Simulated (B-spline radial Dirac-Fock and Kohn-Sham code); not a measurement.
# Binding energies of Cf⁺

System: californium as Cf⁺, configuration 1s2 2s2 2p6 3s2 3p6 3d10 4s2 4p6 4d10 4f14 5s2 5p6 5d10 5f10 6s2 6p6 7s1; nuclear rms radius 5.8435 fm (A = 251).

The computed values come from a radial B-spline solver: Dirac-Fock (average of configuration) total-energy differences with a finite nucleus, the Breit interaction including its frequency dependence, and self-energy and vacuum-polarisation corrections. The model has no electron correlation. Energies are counted from the vacuum level. Subshells whose hole state is unreliable or did not converge are left out.

All terms are in eV, carry their sign (relaxation lowers the binding energy) and add up to the binding energy; ⟨r⟩ is the mean radius of the orbital in the initial state.

| subshell | −ε (Koopmans) | relaxation | Gaunt | retardation | self-energy | vacuum polarisation | binding energy | ⟨r⟩ (bohr) |
| --- | --- | --- | --- | --- | --- | --- | --- | --- |
| 1s | 135981.7 | -113.35 | -664.70 | 64.73 | -443.75 | 122.10 | 134946.7 | 0.012 |
| 2s | 26232.4 | -68.94 | -83.73 | 6.68 | -75.91 | 20.38 | 26030.9 | 0.051 |
| 2p1/2 | 25328.3 | -75.25 | -140.31 | 12.61 | -9.20 | 3.03 | 25119.2 | 0.041 |
| 2p3/2 | 20057.0 | -67.81 | -85.68 | 21.18 | -7.09 | -0.58 | 19917.0 | 0.052 |
| 3s | 6849.2 | -40.71 | -17.10 | 1.42 | -17.86 | 4.82 | 6779.7 | 0.133 |
| 3p1/2 | 6436.3 | -42.49 | -28.39 | 2.04 | -2.65 | 0.80 | 6365.6 | 0.125 |
| 3p3/2 | 5190.3 | -38.36 | -16.81 | 4.39 | -1.94 | -0.18 | 5137.4 | 0.145 |
| 3d3/2 | 4550.2 | -42.33 | -12.64 | 1.28 | 1.05 | -0.21 | 4497.4 | 0.125 |
| 3d5/2 | 4308.9 | -41.03 | -8.93 | 1.39 | 0.46 | -0.19 | 4260.6 | 0.130 |
| 4s | 1860.4 | -20.84 | -4.10 | 0.35 | -4.87 | 1.33 | 1832.2 | 0.289 |
| 4p1/2 | 1669.2 | -21.08 | -6.89 | 0.47 | -0.64 | 0.21 | 1641.3 | 0.286 |
| 4p3/2 | 1330.2 | -18.88 | -3.67 | 1.08 | -0.46 | -0.06 | 1308.2 | 0.323 |
| 4d3/2 | 1028.4 | -19.31 | -2.21 | 0.19 | 0.32 | -0.07 | 1007.3 | 0.317 |
| 4d5/2 | 967.2 | -18.69 | -1.30 | 0.22 | 0.17 | -0.06 | 947.5 | 0.328 |
| 4f5/2 | 569.3 | -19.88 | -0.07 | -0.10 | 0.29 | -0.05 | 549.5 | 0.313 |
| 4f7/2 | 552.7 | -19.51 | 0.35 | -0.09 | 0.23 | -0.05 | 533.7 | 0.318 |
| 5s | 444.6 | -9.79 | -0.97 | 0.08 | -1.26 | 0.35 | 433.0 | 0.594 |
| 5p1/2 | 364.7 | -9.41 | -1.57 | 0.09 | -0.13 | 0.05 | 353.8 | 0.614 |
| 5p3/2 | 279.4 | -8.05 | -0.74 | 0.25 | -0.08 | -0.02 | 270.7 | 0.691 |
| 5d3/2 | 159.9 | -7.07 | -0.30 | 0.02 | 0.09 | -0.02 | 152.6 | 0.763 |
| 5d5/2 | 146.7 | -6.65 | -0.11 | 0.03 | 0.06 | -0.02 | 140.1 | 0.790 |
| 5f | 17.36 | -3.72 | 0.12 | -0.02 | 0.05 | -0.01 | 13.78 | 1.188 |
| 6p1/2 | 47.96 | -2.04 | -0.25 | 0.01 | -0.01 | 0.01 | 45.67 | 1.468 |
| 6p3/2 | 33.58 | -1.36 | -0.09 | 0.03 | 0.00 | -0.01 | 32.16 | 1.736 |
| 7s | 11.32 | -0.05 | -0.01 | 0.00 | -0.02 | 0.01 | 11.24 | 3.797 |

For the deepest level, K (1s), the Breit terms make up -0.445 % of the binding energy, QED -0.238 % and orbital relaxation -0.084 %.

Spin-orbit splittings: 2p 5202.2 eV, 3p 1228.2 eV, 3d 236.8 eV, 4p 333.1 eV, 4d 59.80 eV, 4f 15.85 eV, 5p 83.05 eV, 5d 12.51 eV.

Going to the tabulated ground configuration of the next ion removes an electron from Q1 (7s), computed at 11.24 eV. NIST lists 12 ± 0.4 eV as the ionisation energy of this species (semi-empirical), +0.76 eV from the computed value. Where a p, d or f shell is open in either ion the computed value averages over both j values and all terms, while the table refers to the lowest levels; that difference holds spin-orbit splitting (largest in heavy or highly charged ions), term energies where several electrons share open shells, and correlation, and it can reach 10 % or more.
